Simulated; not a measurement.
C3H9O3Si, charge +1, singlet, at a GFN2-xTB geometry (a state made from the parent by changing its charge); HF/STO-3G.

Here is a job for the program.
Input:
```yaml
crystal:
  periodic: [false, false, false]
  atoms:
    - {symbol: C, position_ang: [-0.74134480, 2.70764954, -0.13138883]}
    - {symbol: O, position_ang: [0.08288275, 1.55676876, 0.03888895]}
    - {symbol: Si, position_ang: [-0.00018666, -0.00012972, -0.00036092]}
    - {symbol: O, position_ang: [1.27315413, -0.85519734, 0.28185957]}
    - {symbol: C, position_ang: [2.65468481, -0.70194695, 0.59916505]}
    - {symbol: O, position_ang: [-1.35521901, -0.70150624, -0.32290310]}
    - {symbol: C, position_ang: [-1.91367944, -2.00557167, -0.46569038]}
    - {symbol: H, position_ang: [-1.76008710, 2.43681533, -0.39725625]}
    - {symbol: H, position_ang: [-0.73429349, 3.26119541, 0.80686588]}
    - {symbol: H, position_ang: [-0.29799489, 3.31539997, -0.91936458]}
    - {symbol: H, position_ang: [2.92959563, 0.34476500, 0.70301109]}
    - {symbol: H, position_ang: [2.83785412, -1.23143511, 1.53348060]}
    - {symbol: H, position_ang: [3.23107694, -1.16218244, -0.20258873]}
    - {symbol: H, position_ang: [-2.69702564, -2.11386226, 0.28364450]}
    - {symbol: H, position_ang: [-2.34819599, -2.06926013, -1.46268203]}
    - {symbol: H, position_ang: [-1.16282244, -2.78092662, -0.33533620]}
basis:
  gaussian:
    orbitals: STO-3G
hamiltonian:
  xc: hf
total_charge: 1
magnetization: {spin_polarized: true}
```

It wrote (shortened):

```
Functional definition: HF
656 factors; integrals over basis functions are off by at most 2.9e-5 eV
mean field evaluation 1: about -16988.4952 eV, gradient 2.3e1 eV
mean field evaluation 2: about -16988.8096 eV, gradient 2.3e1 eV
mean field evaluation 4: about -16992.5017 eV, gradient 1.0e0 eV
mean field evaluation 8: about -16992.5087 eV, gradient 2.7e-5 eV
mean field -16992.50870735 eV, -624.4631770592 hartree, gradient 9.2e-6 eV, S^2 0.000000; 0 other end points of the search recorded, 0 dependent functions left out
reference -16992.50870735 eV, -624.4631770592 hartree; 32, 32 occupied and 16, 16 virtual orbitals, 656 factors
Total energy: -16992.50870735 eV, -624.4631770592 hartree
```
